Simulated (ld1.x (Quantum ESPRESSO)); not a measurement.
Building the ultrasoft potential for Am (Z = 95) (PBE, scalar-relativistic).

americium (Am), ultrasoft, made with ld1.x (Quantum ESPRESSO) 7.5 (PBE, scalar-relativistic). Core [Xe] 4f14, reference 5d10 5f7 6s2 6p6 6d0 7s2 7p0. Waves: 6s (bound): rcut 1.80, rcutus 2.30 bohr; 7s (bound): rcut 1.80, rcutus 2.30 bohr; 6p (bound): rcut 2.30, rcutus 2.60 bohr; 7p (bound, empty): rcut 2.30, rcutus 2.60 bohr; 5d (bound): rcut 1.10, rcutus 1.25 bohr; 6d (bound, empty): rcut 1.10, rcutus 1.25 bohr; 5f (bound): rcut 1.60, rcutus 1.85 bohr; 5f channel at 1 Ry: rcut 1.60, rcutus 1.85 bohr. Local part: all-electron potential smoothed inside 1.50 bohr (lloc = -1). Core correction: none. Augmentation charge: PSQ, radius 1.25 bohr.

All-electron outer shells of the reference configuration (PBE, scalar-relativistic, ld1.x):

| shell | level (eV) | outermost node (bohr) | outermost maximum (bohr) |
| --- | --- | --- | --- |
| 5s | -353.17 | 0.35 | 0.60 |
| 5p | -232.76 | 0.39 | 0.67 |
| 5d | -111.16 | 0.41 | 0.75 |
| 6s | -50.82 | 0.73 | 1.26 |
| 6p | -22.86 | 0.83 | 1.52 |
| 7s | -3.88 | 1.66 | 3.43 |
| 5f | -2.53 | 0.41 | 0.96 |
| 6d | -1.18 | 1.01 | 2.45 |
| 7p | -0.94 | 2.15 | 5.12 |

Problem. Does the generator finish with these settings?

Solution. No. ld1.x (Quantum ESPRESSO) 7.5 stopped with "find_q: problem finding q": no Bessel wave vectors were found that match the logarithmic derivative at the chosen radius.

Cost: the calculation behind this lasted 0.22 s of wall time on one thread (processor not recorded).
